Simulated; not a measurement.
Am23+, 72 electrons, occupied as [Xe] 4f14 5d4. All-electron calculation, scalar-relativistic Kohn-Sham, Wu-Cohen GGA, spin-polarised, spherical densities, finite nucleus; open shells are filled with parallel spins first (spin-orbit coupling, left out, can overturn this in heavy ions); Fermi nuclear charge, rms radius 5.9048 fm. Program: a radial shooting solver on a logarithmic mesh with Libxc functionals.

Local quantities along the radius. ELF = 1/(1 + alpha^2) is the electron localisation function; alpha = (tau - tau_W)/tau_unif compares the Pauli kinetic energy density with that of the uniform gas (summed over spins); s = |grad rho|/(2 (3 pi^2)^(1/3) rho^(4/3)) is the reduced gradient; r v_xc is r times the local exchange-correlation potential of spin up (hartree bohr); 4 pi r^2 rho is in e/bohr. tau is taken from the large components.

r (bohr)    ELF    alpha       s   r v_xc  4 pi r^2 rho
0.000803  1.000  0.01867   1.046  -0.1444         19.72
0.001054  1.000  0.02116  0.9169  -0.1679         27.89
0.001395  0.999  0.02483  0.8150  -0.1962         39.17
0.001845  0.999  0.03031  0.7411  -0.2297         53.81
0.002422  0.999  0.03859  0.6932  -0.2676         71.25
0.003205  0.997  0.05261  0.6664  -0.3117         91.68
0.004207  0.994  0.07660  0.6615  -0.3580         111.8
0.005566  0.985   0.1239  0.6775  -0.4064         129.1
0.007306  0.954   0.2191  0.7106  -0.4500         138.0
0.009666  0.841   0.4344  0.7469  -0.4873         136.4
0.01279   0.569   0.8705  0.7307  -0.5173         126.8
0.01679   0.353    1.354  0.5789  -0.5466         121.4
0.02221   0.395    1.239  0.3522  -0.6084         134.3
0.02916   0.622   0.7794  0.2834  -0.7358         164.7
0.03858   0.746   0.5831  0.3635  -0.8505         187.9
0.05063   0.626   0.7724  0.4677  -0.8972         175.5
0.067     0.364    1.323  0.3965  -0.9075         149.8
0.08864   0.479    1.043  0.2035   -1.043         162.4
0.1164    0.701   0.6527  0.2887   -1.220         181.9
0.154     0.528   0.9464  0.4535   -1.206         143.4
0.2021    0.321    1.456  0.2544   -1.177         112.3
0.2674    0.652   0.7298  0.1990   -1.459         130.6
0.3509    0.670   0.7012  0.4358   -1.470         105.8
0.4643    0.353    1.354  0.5609   -1.256         53.56
0.6144    0.546   0.9117  0.4396   -1.313         34.54
0.8064    0.723   0.6184  0.8439   -1.231         18.95
1.067     0.366    1.317   2.152  -0.7992         4.154
1.401     0.023    6.485   6.917  -0.5560        0.3075
1.853     0.000    85.49   35.68  -0.1927      0.004939

On this mesh the ELF has minima near r = 0.019, 0.077, 0.20, 0.46 bohr, which separate the shells, and maxima near 0.039 (0.75), 0.12 (0.70), 0.31 (0.72), 0.81 (0.72).

The run behind this took 0.25 s of wall time on one thread (processor not recorded).
